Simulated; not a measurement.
Relaxations of different proposals for one formula. [Mo(O)F3]+, drawn as [O]=[Mo+]([F])([F])[F]. Multiplicity 1 throughout.

Atoms are numbered as in this geometry, which each start damages in one way:

```xyz
5

Mo    -0.0031    -0.0023     0.0026
O      0.9998     0.5178    -1.1580
F      0.9206    -0.8690     1.1535
F     -1.1779    -1.0160    -0.7140
F     -0.7393     1.3695     0.7160
```
Charge +1, spin multiplicity 1.

The numbers are results of PBE/def2-TZVP with def2 ECPs, restricted as run, not measurements.

```csv
,start,first stationary point,final structure,point group,ΔE (kcal/mol)
A,bond Mo1-F3 stretched by 1.4 A,minimum,same bonds,C3v,0.0
B,bond Mo1-F5 stretched by 1.4 A,minimum,same bonds,C3v,0.0
C,positions of Mo1 and F4 exchanged,minimum,same bonds,C3v,0.0
D,all coordinates scaled by 0.88,minimum,same bonds,C3v,0.0
```

ΔE is the electronic energy of the final structure above the lowest one found. Bonds are judged by distance (1.2 times the sum of covalent radii, 1.32 for bridging hydrogen, 1.5 where pieces are held stiffly; atoms across a flat four-ring of two O, N, S or halogen bridges, and doubly bridged s-block atoms, are not joined). These are local relaxations, not a global search.
